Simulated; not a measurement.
Ho2+, 65 electrons, occupied as [Kr] 4d10 4f11 5s2 5p4 6s2 (not the ground configuration).

All-electron calculation, scalar-relativistic Kohn-Sham, BLYP, spin-polarised, spherical densities, finite nucleus; open shells are filled with parallel spins first (spin-orbit coupling, left out, can overturn this in heavy ions); Fermi nuclear charge, rms radius 5.2022 fm. Program: a radial shooting solver on a logarithmic mesh with Libxc functionals.

Energy parts (eV):
part                      energy
total                 -343228.96
kinetic                371144.84
electron-nucleus      -839487.26
Hartree                132470.61
exchange-correlation    -7357.16

Orbitals (lengths in bohr, moments of r in powers of bohr; <r^-3> diverges for s and p1/2; r(90%) holds 90 % of the orbital's charge):
orbital  occ.  eigenvalue (eV)  <r^-3>  r(90%)      <r^2>
1s up       1        -55519.89       -  0.0376  0.0005882
1s down     1        -55519.74       -  0.0376  0.0005882
2s up       1        -9307.908       -   0.136   0.009169
2s down     1        -9307.800       -   0.136   0.009169
2p up       3        -8250.371   13550   0.127   0.007439
2p down     3        -8250.222   13550   0.127   0.007439
3s up       1        -2098.032       -   0.337    0.06040
3s down     1        -2096.726       -   0.337    0.06036
3p up       3        -1774.780    2900   0.342    0.06073
3p down     3        -1773.460    2903   0.342    0.06068
3d up       5        -1364.150   386.7   0.323    0.05074
3d down     5        -1363.113   387.1   0.323    0.05067
4s up       1        -435.2549       -   0.746     0.3043
4s down     1        -432.3826       -   0.746     0.3043
4p up       3        -328.9262   651.6   0.801     0.3450
4p down     3        -326.0845   651.0   0.801     0.3449
4d up       5        -185.2622   72.69   0.899     0.4143
4d down     5        -182.4098   72.64   0.898     0.4139
4f up       7         -29.1086   10.05    1.39     0.8461
4f down     4         -26.1681   10.01    1.40     0.8706
5s up       1         -76.1003       -    1.79      1.753
5s down     1         -73.0866       -    1.81      1.776
5p up       3         -50.3853   90.46    2.11      2.368
5p down     1         -47.6910   87.77    2.15      2.440
6s up       1         -18.6083       -    4.36      10.42
6s down     1         -18.2100       -    4.43      10.79

The highest occupied level is 6s down at -18.210 eV. The density falls to 0.001 e/bohr^3 at r = 4.48 bohr. Spin moment in Bohr magnetons: 5. The electron density at the nucleus is 8.478e+05 e/bohr^3 (large components only). Summed over all electrons, <r^2> = 51.56 bohr^2, which gives a Langevin (diamagnetic) susceptibility term of -40.8 x 10^-6 cm^3/mol.

The run behind this took 0.47 s on one thread (processor not recorded).
